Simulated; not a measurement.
Reactions of BrClF2Ge, SMILES `[F][Ge]([F])([Cl])[Br]`.

Calculated with an electronic-structure code (gas phase, PBE0-D4/def2-TZVP geometries, no zero-point term in ΔE). CCSD(T)/CBS adds triple-zeta CCSD(T) − MP2 to the extrapolated MP2 energy (def2 sets, frozen cores). Double bonds are as drawn, so ΔE can hold a change between cis and trans. DFT in def2-TZVPP. def2 core potentials past Kr. For Br, Ga, Ge, Se, Zr outer-core shells are correlated without core-valence functions, which leaves a few kJ/mol of doubt a bond. Scalar relativity is left out up to krypton. One conformer a species, not always the lowest.

| reaction | ωB97X-V (kJ/mol) | CCSD(T)/CBS(def2) (kJ/mol) |
| --- | --- | --- |
| `[F][Ge]([F])([Cl])[Br]` + `[Cl][GaH2]` → `[F][GeH]([Cl])[Br]` + `[F][GaH][Cl]` | -34 | -36 |
| `[F][Ge]([F])([Cl])[Br]` + `[CH3][Ge]([CH3])([CH3])[C]#N` → `N#[C][Ge]([F])([F])[Cl]` + `[CH3][Ge]([CH3])([CH3])[Br]` | 15 | 13 |
| `[F][Ge]([F])([Cl])[Br]` + `CNBBr` → `[F][Ge]([F])([Br])[Br]` + `CNBCl` | -14 | -12 |
| `[F][Ge]([F])([Cl])[Br]` + `[OH][GeH2][SiH3]` → `[F][Ge]([F])([SiH3])[Cl]` + `[OH][GeH2][Br]` | -40 | -39 |
| `[F][Ge]([F])([Cl])[Br]` + `[AlH2][GeH3]` → `[F][GeH]([Cl])[Br]` + `[F][AlH][GeH3]` | -132 | -141 |
| `[F][Ge]([F])([Cl])[Br]` + `[F][Al]1[NH][SiH2]1` → `[F][Ge]([F])([F])[Cl]` + `[Br][Al]1[NH][SiH2]1` | 29 | 32 |
| `[F][Ge]([F])([Cl])[Br]` + `O[Si@H](F)C[Si@H](O)F` → `[F][Ge]([F])([F])[Br]` + `O[Si@H](Cl)C[Si@@H](O)F` | 58 | 62 |
| `[F][Ge]([F])([Cl])[Br]` + `CB(Cl)[SeH]` → `[F][Ge]([F])([Cl])[SeH]` + `CB(Cl)Br` | 5 | 5 |
| `[F][Ge]([F])([Cl])[Br]` + `C#[C][Zr]([F])([Cl])[Cl]` → `C#[C][Ge]([F])([F])[Cl]` + `[F][Zr]([Cl])([Cl])[Br]` | -76 | -81 |
| `[F][Ge]([F])([Cl])[Br]` + `C/N=C/Cl` → `[F][Ge]([F])([Cl])[Cl]` + `C/N=C\Br` | -5 | -10 |

Largest T1 diagnostic: 0.016, for `C#[C][Zr]([F])([Cl])[Cl]`.

Wall-clock times of runs on species here (4 to 15 atoms): PBE0-D4/def2-TZVPP single point (30 runs), 0.6 to 12 s each on 2 to 4 threads, plus one NVIDIA H100 GPU for 3 of the runs; PBE0-D4/def2-TZVP vibrational analysis (27 runs), 6 s to 6 min each on 2 to 4 threads, plus one NVIDIA H100 GPU for 2 of the runs. They ran on various AMD EPYC, Arm Neoverse and Intel Xeon processors (where recorded). Some hosts and some GPUs were shared with other jobs. The program was a development build.
